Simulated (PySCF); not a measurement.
Isomers of C3H14Ge2OSi.

All values: CAM-B3LYP/def2-SVPD (PySCF) at PBE0-D3(BJ)/def2-SVP geometries, gas phase, one conformer each. Core orbitals are frozen in the response; Δα² is half the sum of the squared differences of the principal polarisabilities. The calculation is non-relativistic, for germanium too.

**Question.** Rank by dipole moment, lowest first.
A. `[CH3:1][CH:2]([CH3:3])[O:4][GeH2:5][GeH2:6][SiH3:7]` with C1–C2–O4–Ge5 82°, C2–O4–Ge5–Ge6 174°, O4–Ge5–Ge6–Si7 2°
B. `[CH3:1][CH:2]([CH3:3])[O:4][SiH2:5][GeH2:6][GeH3:7]` with C1–C2–O4–Si5 78°, C2–O4–Si5–Ge6 178°, O4–Si5–Ge6–Ge7 24°
C. `[CH3:1][Si:2]([CH3:3])([CH3:4])[O:5][GeH2:6][GeH3:7]` with Si2–O5–Ge6–Ge7 47°
D. `[CH3:1][GeH:2]([CH3:3])[O:4][GeH2:5][CH2:6][SiH3:7]` with C1–Ge2–O4–Ge5 85°, Ge2–O4–Ge5–C6 89°, O4–Ge5–C6–Si7 28°

**Answer.** C (0.77 D), A (1.05 D), B (1.50 D), D (2.01 D).

**Question.** Rank by mean static polarisability, lowest first.
A. `[CH3:1][GeH:2]([CH3:3])[O:4][GeH2:5][CH2:6][SiH3:7]` with C1–Ge2–O4–Ge5 85°, Ge2–O4–Ge5–C6 89°, O4–Ge5–C6–Si7 28°
B. `[CH3:1][CH:2]([CH3:3])[O:4][Ge@H:5]([SiH3:6])[GeH3:7]` with C1–C2–O4–Ge5 66°, C2–O4–Ge5–Si6 159°
C. `[CH3:1][Si:2]([CH3:3])([CH3:4])[O:5][GeH2:6][GeH3:7]` with Si2–O5–Ge6–Ge7 47°
D. `[CH3:1][CH:2]([CH3:3])[O:4][SiH2:5][GeH2:6][GeH3:7]` with C1–C2–O4–Si5 78°, C2–O4–Si5–Ge6 178°, O4–Si5–Ge6–Ge7 24°

**Answer.** A (18.60 Å³), C (19.05 Å³), D (20.32 Å³), B (20.57 Å³).

**Question.** Rank by vertical ionisation energy (ΔSCF), highest first.
A. `[CH3:1][GeH:2]([CH3:3])[O:4][GeH2:5][CH2:6][SiH3:7]` with C1–Ge2–O4–Ge5 85°, Ge2–O4–Ge5–C6 89°, O4–Ge5–C6–Si7 28°
B. `[CH3:1][Si:2]([CH3:3])([CH3:4])[O:5][GeH2:6][GeH3:7]` with Si2–O5–Ge6–Ge7 47°
C. `[CH3:1][CH:2]([CH3:3])[O:4][Ge@H:5]([SiH3:6])[GeH3:7]` with C1–C2–O4–Ge5 66°, C2–O4–Ge5–Si6 159°

**Answer.** A (9.59 eV), B (9.47 eV), C (9.33 eV).

All values together:

| SMILES | μ (D) | HOMO (eV) | LUMO (eV) | α (Å³) | Δα (Å³) | ΔSCF removal energy (eV) |
| --- | --- | --- | --- | --- | --- | --- |
| [CH3][GeH]([CH3])[O][GeH2][CH2][SiH3] | 2.01 | -9.06 | 0.94 | 18.60 | 3.66 | 9.59 |
| CC(C)[O][GeH2][GeH2][SiH3] | 1.05 | -8.88 | 0.48 | 20.38 | 5.15 | 9.47 |
| CC(C)O[SiH2][GeH2][GeH3] | 1.50 | -8.78 | 0.47 | 20.32 | 4.67 | 9.42 |
| CC(C)[O][Ge@H]([SiH3])[GeH3] | 0.89 | -8.80 | 0.49 | 20.57 | 4.58 | 9.33 |
| C[Si](C)(C)[O][GeH2][GeH3] | 0.77 | -8.88 | 0.71 | 19.05 | 3.60 | 9.47 |

Conformers: `[CH3:1][GeH:2]([CH3:3])[O:4][GeH2:5][CH2:6][SiH3:7]` with C1–Ge2–O4–Ge5 85°, Ge2–O4–Ge5–C6 89°, O4–Ge5–C6–Si7 28°; `[CH3:1][CH:2]([CH3:3])[O:4][GeH2:5][GeH2:6][SiH3:7]` with C1–C2–O4–Ge5 82°, C2–O4–Ge5–Ge6 174°, O4–Ge5–Ge6–Si7 2°; `[CH3:1][CH:2]([CH3:3])[O:4][SiH2:5][GeH2:6][GeH3:7]` with C1–C2–O4–Si5 78°, C2–O4–Si5–Ge6 178°, O4–Si5–Ge6–Ge7 24°; `[CH3:1][CH:2]([CH3:3])[O:4][Ge@H:5]([SiH3:6])[GeH3:7]` with C1–C2–O4–Ge5 66°, C2–O4–Ge5–Si6 159°; `[CH3:1][Si:2]([CH3:3])([CH3:4])[O:5][GeH2:6][GeH3:7]` with Si2–O5–Ge6–Ge7 47°.

Timing: 5 timed runs behind this (TDDFT CAM-B3LYP/def2-SVPD; inputs of 21 atoms) took 8.2 to 15 min of wall time each (median 11 min), on one thread of Arm Neoverse V1 or Arm Neoverse V2. The hosts were shared with other jobs, which can slow a run.
